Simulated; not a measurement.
Consider the formal exchange of groups at the Sn–N bond: `C[N](C)[SnH]([OH])[F]` + `BC(C)=O` → `[BH2][SnH]([OH])[F]` + `CC(=O)N(C)C`.

Isolated molecules relaxed with PBE0-D4/def2-TZVP; ΔE leaves out vibrations. CBS: MP2 limit from def2 TZ/QZ plus the TZ coupled-cluster correction, frozen cores. DFT in def2-TZVPP. Elements past krypton have def2 core potentials. For Sn outer-core shells are correlated without core-valence functions, which leaves a few kJ/mol of doubt a bond. One conformer a species, not always the lowest. Close contacts that the SMILES don't draw, and that count in the energies: O···B 1.75 Å in `BC(C)=O`.

CCSD(T)/CBS gives -31.7 kJ/mol.

(1) Another level gave -36.0 kJ/mol. Which?
A. ωB97M-V/def2-TZVPP
B. ωB97X-V/def2-TZVPP
C. HF/def2-TZVPP
D. MP2/def2-TZVPP

Largest T1 diagnostic among the species: 0.017.

Answers

(1) A. ωB97M-V -36.0, ωB97X-V -42.4, MP2/def2-TZVPP -31.0, HF/def2-TZVPP -69.8 kJ/mol.

From PBE to PBE0 (25 % exact exchange), in def2-TZVPP and without D4, ΔE moves by −10.3 kJ/mol. In def2-TZVPP, CCSD(T) changes the Hartree–Fock value by +34.9 kJ/mol (the triples alone add +6.0 kJ/mol) and MP2 changes it by +38.8 kJ/mol.

CCSD(T)/CBS has its own doubt, a few kJ/mol and more with outer-core shells, so smaller differences from it don't rank the levels.

Wall times of runs on species here (8 to 15 atoms): PBE0-D4/def2-TZVPP single point (4 runs), 2 to 11 s each on 2 threads, plus one NVIDIA H100 GPU for 2 of the runs; PBE0-D4/def2-TZVP vibrational analysis (3 runs), 78 s to 5.4 min each on 2 threads, plus one NVIDIA H100 GPU for one of the runs. They ran on AMD EPYC 7R13 or Arm Neoverse V2. The hosts and some GPUs were shared, so the times are rough. The program was a development build.
